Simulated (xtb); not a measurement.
C2H4O2, triplet, geometry from GFN2-xTB (a higher spin typed on purpose: for a closed-shell molecule this is an excited state). Base run: GFN2-xTB run with xtb 6.7.1.

xtb was given this input:
```
$ xtb mol.xyz --gfn 2 --uhf 2 --json

# file mol.xyz
8

C     -1.29370611    -0.45495980     0.07134256
C      0.08819231     0.33727888     0.11862454
O      0.99930282    -0.36540853     0.85431055
O      0.29821376     0.79544544    -1.06284776
H     -2.03228451     0.19607021    -0.38031375
H     -1.19809768    -1.37897758    -0.49959502
H     -1.51107589    -0.65825986     1.11601260
H      1.59440817    -0.89304257     0.29239111
```

Each row names what was changed in the base input (with any setting that the change needs).

```json
[
 {"change": "base", "ΔE vs base (kJ/mol)": "0.00", "dipole (D)": "3.01", "G_solv (kcal/mol)": "-", "SCF cycles": "11"},
 {"change": "etemp = 10000", "ΔE vs base (kJ/mol)": "-98.3", "dipole (D)": "3.30", "G_solv (kcal/mol)": "-", "SCF cycles": "11"},
 {"change": "acc = 1000", "ΔE vs base (kJ/mol)": "0.00", "dipole (D)": "3.01", "G_solv (kcal/mol)": "-", "SCF cycles": "6"},
 {"change": "gbsa = acetonitrile", "ΔE vs base (kJ/mol)": "-31.6", "dipole (D)": "3.50", "G_solv (kcal/mol)": "-8.58", "SCF cycles": "10"},
 {"change": "acc = 0.0001", "ΔE vs base (kJ/mol)": "0.00", "dipole (D)": "3.01", "G_solv (kcal/mol)": "-", "SCF cycles": "17"},
 {"change": "file = coord", "ΔE vs base (kJ/mol)": "0.00", "dipole (D)": "3.01", "G_solv (kcal/mol)": "-", "SCF cycles": "11"},
 {"change": "alpb = dmf", "ΔE vs base (kJ/mol)": "-38.6", "dipole (D)": "3.42", "G_solv (kcal/mol)": "-10.21", "SCF cycles": "11"}
]
```

ALPB and GBSA are two models with their own fitted parameters for each solvent, which aren't always the measured dielectric constant.
